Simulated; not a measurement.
**Molecular dynamics of C2H2SSi**

Input:

```yaml
crystal:
  periodic: [false, false, false]
  atoms:
    - { symbol: C, position_ang: [0.113936, 0.146756, -0.693508] }
    - { symbol: C, position_ang: [0.501889, -1.07889, -0.429331] }
    - { symbol: S, position_ang: [0.077471, -0.526416, 1.260828] }
    - { symbol: Si, position_ang: [-1.244027, 1.174714, 0.128123] }
    - { symbol: H, position_ang: [0.856155, -2.045509, -0.798389] }
    - { symbol: H, position_ang: [-0.305434, 2.329336, 0.532277] }
basis:
  gaussian: { orbitals: def2-SVP }
hamiltonian:
  xc: pbe
  dispersion: d4
md:
  timestep: 0.25
  n_steps: 150
  ensemble: nvt_nose_hoover
  temperature: 300.0
  initial_velocities: maxwell_boltzmann
  seed: 941534
  nose_hoover: { tau: 50.0, chain_length: 3 }
```

Run as:

```bash
$ dft run input.yaml --threads 1 --pin off --max-ram 2048MiB --backend cpu --events-out ev --progress --plain --runs-dir out
```

It starts from a relaxed structure.

Output, in part (one step line in 2, the closing report, with atoms numbered from 0):

```
md step     0: t =     0.00 fs  T =   300.0 K  F+E_penalty+E_count = -20797.12924843 eV  E_kin = 0.155112 eV  conserved = -20796.97413643 eV  (28 SCF iters)
md step     2: t =     0.50 fs  T =   292.3 K  F+E_penalty+E_count = -20797.12526585 eV  E_kin = 0.151140 eV  conserved = -20796.97412578 eV  (33 SCF iters)
md step     4: t =     1.00 fs  T =   271.2 K  F+E_penalty+E_count = -20797.11429784 eV  E_kin = 0.140228 eV  conserved = -20796.97407042 eV  (33 SCF iters)
md step     6: t =     1.50 fs  T =   243.6 K  F+E_penalty+E_count = -20797.09992824 eV  E_kin = 0.125944 eV  conserved = -20796.97398844 eV  (31 SCF iters)
md step     8: t =     2.00 fs  T =   219.3 K  F+E_penalty+E_count = -20797.08727355 eV  E_kin = 0.113369 eV  conserved = -20796.97391671 eV  (31 SCF iters)
md step    10: t =     2.50 fs  T =   206.7 K  F+E_penalty+E_count = -20797.08073952 eV  E_kin = 0.106872 eV  conserved = -20796.97389221 eV  (24 SCF iters)
md step    12: t =     3.00 fs  T =   208.8 K  F+E_penalty+E_count = -20797.08182355 eV  E_kin = 0.107940 eV  conserved = -20796.97392741 eV  (31 SCF iters)
md step    14: t =     3.50 fs  T =   221.4 K  F+E_penalty+E_count = -20797.08838231 eV  E_kin = 0.114451 eV  conserved = -20796.97400116 eV  (33 SCF iters)
md step    16: t =     4.00 fs  T =   235.8 K  F+E_penalty+E_count = -20797.09587817 eV  E_kin = 0.121909 eV  conserved = -20796.97407399 eV  (33 SCF iters)
md step    18: t =     4.50 fs  T =   243.2 K  F+E_penalty+E_count = -20797.09973522 eV  E_kin = 0.125768 eV  conserved = -20796.97411337 eV  (29 SCF iters)
md step    20: t =     5.00 fs  T =   238.7 K  F+E_penalty+E_count = -20797.09734001 eV  E_kin = 0.123424 eV  conserved = -20796.97410862 eV  (33 SCF iters)
md step    22: t =     5.50 fs  T =   222.3 K  F+E_penalty+E_count = -20797.08877346 eV  E_kin = 0.114947 eV  conserved = -20796.97406895 eV  (33 SCF iters)
md step    24: t =     6.00 fs  T =   198.4 K  F+E_penalty+E_count = -20797.07631401 eV  E_kin = 0.102594 eV  conserved = -20796.97401372 eV  (33 SCF iters)
md step    26: t =     6.50 fs  T =   173.5 K  F+E_penalty+E_count = -20797.06330124 eV  E_kin = 0.089684 eV  conserved = -20796.97396157 eV  (33 SCF iters)
md step    28: t =     7.00 fs  T =   153.6 K  F+E_penalty+E_count = -20797.05295830 eV  E_kin = 0.079429 eV  conserved = -20796.97392612 eV  (24 SCF iters)
md step    30: t =     7.50 fs  T =   143.2 K  F+E_penalty+E_count = -20797.04750606 eV  E_kin = 0.074043 eV  conserved = -20796.97391474 eV  (24 SCF iters)
md step    32: t =     8.00 fs  T =   143.6 K  F+E_penalty+E_count = -20797.04766541 eV  E_kin = 0.074249 eV  conserved = -20796.97392923 eV  (23 SCF iters)
md step    34: t =     8.50 fs  T =   153.1 K  F+E_penalty+E_count = -20797.05252636 eV  E_kin = 0.079144 eV  conserved = -20796.97396624 eV  (24 SCF iters)
md step    36: t =     9.00 fs  T =   167.1 K  F+E_penalty+E_count = -20797.05975195 eV  E_kin = 0.086403 eV  conserved = -20796.97401827 eV  (33 SCF iters)
md step    38: t =     9.50 fs  T =   179.5 K  F+E_penalty+E_count = -20797.06610710 eV  E_kin = 0.092805 eV  conserved = -20796.97407179 eV  (33 SCF iters)
md step    40: t =    10.00 fs  T =   183.9 K  F+E_penalty+E_count = -20797.06831510 eV  E_kin = 0.095088 eV  conserved = -20796.97410975 eV  (33 SCF iters)
md step    42: t =    10.50 fs  T =   176.1 K  F+E_penalty+E_count = -20797.06414978 eV  E_kin = 0.091038 eV  conserved = -20796.97411458 eV  (33 SCF iters)
md step    44: t =    11.00 fs  T =   155.8 K  F+E_penalty+E_count = -20797.05349043 eV  E_kin = 0.080534 eV  conserved = -20796.97407709 eV  (33 SCF iters)
md step    46: t =    11.50 fs  T =   127.8 K  F+E_penalty+E_count = -20797.03883139 eV  E_kin = 0.066054 eV  conserved = -20796.97400506 eV  (33 SCF iters)
md step    48: t =    12.00 fs  T =   100.8 K  F+E_penalty+E_count = -20797.02471375 eV  E_kin = 0.052108 eV  conserved = -20796.97392706 eV  (24 SCF iters)
md step    50: t =    12.50 fs  T =    84.1 K  F+E_penalty+E_count = -20797.01596360 eV  E_kin = 0.043486 eV  conserved = -20796.97388041 eV  (24 SCF iters)
md step    52: t =    13.00 fs  T =    83.2 K  F+E_penalty+E_count = -20797.01544757 eV  E_kin = 0.043041 eV  conserved = -20796.97388916 eV  (23 SCF iters)
md step    54: t =    13.50 fs  T =    97.2 K  F+E_penalty+E_count = -20797.02264244 eV  E_kin = 0.050271 eV  conserved = -20796.97394766 eV  (24 SCF iters)
md step    56: t =    14.00 fs  T =   119.2 K  F+E_penalty+E_count = -20797.03396048 eV  E_kin = 0.061633 eV  conserved = -20796.97402472 eV  (25 SCF iters)
md step    58: t =    14.50 fs  T =   140.0 K  F+E_penalty+E_count = -20797.04459560 eV  E_kin = 0.072362 eV  conserved = -20796.97408435 eV  (33 SCF iters)
md step    60: t =    15.00 fs  T =   152.1 K  F+E_penalty+E_count = -20797.05069595 eV  E_kin = 0.078623 eV  conserved = -20796.97410585 eV  (30 SCF iters)
md step    62: t =    15.50 fs  T =   152.5 K  F+E_penalty+E_count = -20797.05070688 eV  E_kin = 0.078850 eV  conserved = -20796.97408825 eV  (33 SCF iters)
md step    64: t =    16.00 fs  T =   142.9 K  F+E_penalty+E_count = -20797.04550518 eV  E_kin = 0.073892 eV  conserved = -20796.97404465 eV  (33 SCF iters)
md step    66: t =    16.50 fs  T =   128.2 K  F+E_penalty+E_count = -20797.03765171 eV  E_kin = 0.066282 eV  conserved = -20796.97399290 eV  (33 SCF iters)
md step    68: t =    17.00 fs  T =   114.4 K  F+E_penalty+E_count = -20797.03032162 eV  E_kin = 0.059175 eV  conserved = -20796.97394763 eV  (23 SCF iters)
md step    70: t =    17.50 fs  T =   107.1 K  F+E_penalty+E_count = -20797.02633470 eV  E_kin = 0.055386 eV  conserved = -20796.97391953 eV  (24 SCF iters)
md step    72: t =    18.00 fs  T =   109.6 K  F+E_penalty+E_count = -20797.02746224 eV  E_kin = 0.056693 eV  conserved = -20796.97391430 eV  (24 SCF iters)
md step    74: t =    18.50 fs  T =   122.7 K  F+E_penalty+E_count = -20797.03404061 eV  E_kin = 0.063447 eV  conserved = -20796.97393331 eV  (23 SCF iters)
md step    76: t =    19.00 fs  T =   144.0 K  F+E_penalty+E_count = -20797.04487127 eV  E_kin = 0.074470 eV  conserved = -20796.97397390 eV  (23 SCF iters)
md step    78: t =    19.50 fs  T =   168.7 K  F+E_penalty+E_count = -20797.05741230 eV  E_kin = 0.087241 eV  conserved = -20796.97402800 eV  (33 SCF iters)
md step    80: t =    20.00 fs  T =   190.3 K  F+E_penalty+E_count = -20797.06830662 eV  E_kin = 0.098417 eV  conserved = -20796.97408190 eV  (33 SCF iters)
md step    82: t =    20.50 fs  T =   202.6 K  F+E_penalty+E_count = -20797.07427534 eV  E_kin = 0.104727 eV  conserved = -20796.97411713 eV  (33 SCF iters)
md step    84: t =    21.00 fs  T =   201.4 K  F+E_penalty+E_count = -20797.07328330 eV  E_kin = 0.104133 eV  conserved = -20796.97411507 eV  (33 SCF iters)
md step    86: t =    21.50 fs  T =   187.4 K  F+E_penalty+E_count = -20797.06563265 eV  E_kin = 0.096918 eV  conserved = -20796.97406792 eV  (33 SCF iters)
md step    88: t =    22.00 fs  T =   166.5 K  F+E_penalty+E_count = -20797.05437077 eV  E_kin = 0.086097 eV  conserved = -20796.97398886 eV  (33 SCF iters)
md step    90: t =    22.50 fs  T =   148.1 K  F+E_penalty+E_count = -20797.04442552 eV  E_kin = 0.076556 eV  conserved = -20796.97391251 eV  (23 SCF iters)
md step    92: t =    23.00 fs  T =   141.1 K  F+E_penalty+E_count = -20797.04048092 eV  E_kin = 0.072955 eV  conserved = -20796.97387898 eV  (24 SCF iters)
md step    94: t =    23.50 fs  T =   149.6 K  F+E_penalty+E_count = -20797.04459006 eV  E_kin = 0.077356 eV  conserved = -20796.97390743 eV  (24 SCF iters)
md step    96: t =    24.00 fs  T =   170.4 K  F+E_penalty+E_count = -20797.05503803 eV  E_kin = 0.088093 eV  conserved = -20796.97398194 eV  (33 SCF iters)
md step    98: t =    24.50 fs  T =   194.7 K  F+E_penalty+E_count = -20797.06726474 eV  E_kin = 0.100666 eV  conserved = -20796.97406266 eV  (33 SCF iters)
md step   100: t =    25.00 fs  T =   212.8 K  F+E_penalty+E_count = -20797.07620812 eV  E_kin = 0.110045 eV  conserved = -20796.97411320 eV  (33 SCF iters)
md step   102: t =    25.50 fs  T =   218.4 K  F+E_penalty+E_count = -20797.07855836 eV  E_kin = 0.112916 eV  conserved = -20796.97411753 eV  (33 SCF iters)
md step   104: t =    26.00 fs  T =   210.3 K  F+E_penalty+E_count = -20797.07380132 eV  E_kin = 0.108724 eV  conserved = -20796.97408221 eV  (33 SCF iters)
md step   106: t =    26.50 fs  T =   192.2 K  F+E_penalty+E_count = -20797.06391201 eV  E_kin = 0.099396 eV  conserved = -20796.97402581 eV  (33 SCF iters)
md step   108: t =    27.00 fs  T =   170.7 K  F+E_penalty+E_count = -20797.05225723 eV  E_kin = 0.088262 eV  conserved = -20796.97396877 eV  (33 SCF iters)
md step   110: t =    27.50 fs  T =   152.4 K  F+E_penalty+E_count = -20797.04235278 eV  E_kin = 0.078821 eV  conserved = -20796.97392602 eV  (24 SCF iters)
md step   112: t =    28.00 fs  T =   142.7 K  F+E_penalty+E_count = -20797.03687974 eV  E_kin = 0.073760 eV  conserved = -20796.97390643 eV  (24 SCF iters)
md step   114: t =    28.50 fs  T =   143.8 K  F+E_penalty+E_count = -20797.03708522 eV  E_kin = 0.074349 eV  conserved = -20796.97391314 eV  (24 SCF iters)
md step   116: t =    29.00 fs  T =   155.1 K  F+E_penalty+E_count = -20797.04255337 eV  E_kin = 0.080204 eV  conserved = -20796.97394451 eV  (24 SCF iters)
md step   118: t =    29.50 fs  T =   172.9 K  F+E_penalty+E_count = -20797.05130276 eV  E_kin = 0.089374 eV  conserved = -20796.97399424 eV  (33 SCF iters)
md step   120: t =    30.00 fs  T =   191.0 K  F+E_penalty+E_count = -20797.06019989 eV  E_kin = 0.098748 eV  conserved = -20796.97405097 eV  (33 SCF iters)
md step   122: t =    30.50 fs  T =   202.7 K  F+E_penalty+E_count = -20797.06570471 eV  E_kin = 0.104794 eV  conserved = -20796.97409830 eV  (29 SCF iters)
md step   124: t =    31.00 fs  T =   202.3 K  F+E_penalty+E_count = -20797.06491953 eV  E_kin = 0.104605 eV  conserved = -20796.97411744 eV  (33 SCF iters)
md step   126: t =    31.50 fs  T =   187.7 K  F+E_penalty+E_count = -20797.05675047 eV  E_kin = 0.097062 eV  conserved = -20796.97409446 eV  (33 SCF iters)
md step   128: t =    32.00 fs  T =   161.8 K  F+E_penalty+E_count = -20797.04273572 eV  E_kin = 0.083661 eV  conserved = -20796.97402956 eV  (33 SCF iters)
md step   130: t =    32.50 fs  T =   132.3 K  F+E_penalty+E_count = -20797.02693854 eV  E_kin = 0.068418 eV  conserved = -20796.97394563 eV  (33 SCF iters)
md step   132: t =    33.00 fs  T =   109.2 K  F+E_penalty+E_count = -20797.01453084 eV  E_kin = 0.056467 eV  conserved = -20796.97388104 eV  (24 SCF iters)
md step   134: t =    33.50 fs  T =   100.1 K  F+E_penalty+E_count = -20797.00946891 eV  E_kin = 0.051765 eV  conserved = -20796.97386914 eV  (24 SCF iters)
md step   136: t =    34.00 fs  T =   106.6 K  F+E_penalty+E_count = -20797.01250225 eV  E_kin = 0.055104 eV  conserved = -20796.97391564 eV  (24 SCF iters)
md step   138: t =    34.50 fs  T =   123.3 K  F+E_penalty+E_count = -20797.02081246 eV  E_kin = 0.063738 eV  conserved = -20796.97399470 eV  (34 SCF iters)
md step   140: t =    35.00 fs  T =   140.9 K  F+E_penalty+E_count = -20797.02953162 eV  E_kin = 0.072863 eV  conserved = -20796.97406591 eV  (33 SCF iters)
md step   142: t =    35.50 fs  T =   150.8 K  F+E_penalty+E_count = -20797.03411870 eV  E_kin = 0.077954 eV  conserved = -20796.97410045 eV  (30 SCF iters)
md step   144: t =    36.00 fs  T =   148.1 K  F+E_penalty+E_count = -20797.03218978 eV  E_kin = 0.076597 eV  conserved = -20796.97409071 eV  (33 SCF iters)
md step   146: t =    36.50 fs  T =   133.6 K  F+E_penalty+E_count = -20797.02407232 eV  E_kin = 0.069063 eV  conserved = -20796.97404761 eV  (33 SCF iters)
md step   148: t =    37.00 fs  T =   111.7 K  F+E_penalty+E_count = -20797.01222785 eV  E_kin = 0.057754 eV  conserved = -20796.97398988 eV  (33 SCF iters)
md step   150: t =    37.50 fs  T =    89.2 K  F+E_penalty+E_count = -20797.00013287 eV  E_kin = 0.046112 eV  conserved = -20796.97393553 eV  (30 SCF iters)
Total energy: -20797.00016151 eV, -764.2756592227 hartree
Atom 0 at     0.038793     0.120094    -0.655005 Å, force    -0.186803    -0.513224    -0.053548 eV/Å
Atom 1 at     0.542414    -1.072724    -0.432508 Å, force     0.834680    -0.547402    -0.275213 eV/Å
Atom 2 at     0.110036    -0.588959     1.287561 Å, force    -0.146235     0.326004    -0.150047 eV/Å
Atom 3 at    -1.280836     1.252033     0.093403 Å, force     0.272140    -0.587686    -0.142623 eV/Å
Atom 4 at     1.156773    -1.958956    -0.794541 Å, force    -0.907798     1.026216     0.339327 eV/Å
Atom 5 at    -0.203714     2.321964     0.224599 Å, force     0.134016     0.296092     0.282104 eV/Å
Dipole moment:     0.160138    -0.206455    -0.160215 e Å
```

The run went to its last step. The conserved energy stayed within 0.045 meV per atom of its start (net change 0.033 meV per atom), so the integration is sound. The mean temperature of the second half is 46 % below the set value. A run of 0.037 ps of so small a system gives no equilibrium averages.

The same pairs are bonded in the first frame and the last. Pairs count as bonded within 1.25 times the sum of covalent radii (0.12 Å more for H–H).

Last frame:

```xyz
6
Properties=species:S:1:pos:R:3
C 0.039 0.120 -0.655
C 0.542 -1.073 -0.432
S 0.110 -0.589 1.288
Si -1.281 1.252 0.093
H 1.157 -1.959 -0.794
H -0.204 2.322 0.225
```

Run time: 4.4 min on 1 thread of Arm Neoverse V2 (shared host), peak memory 0.12 GiB.
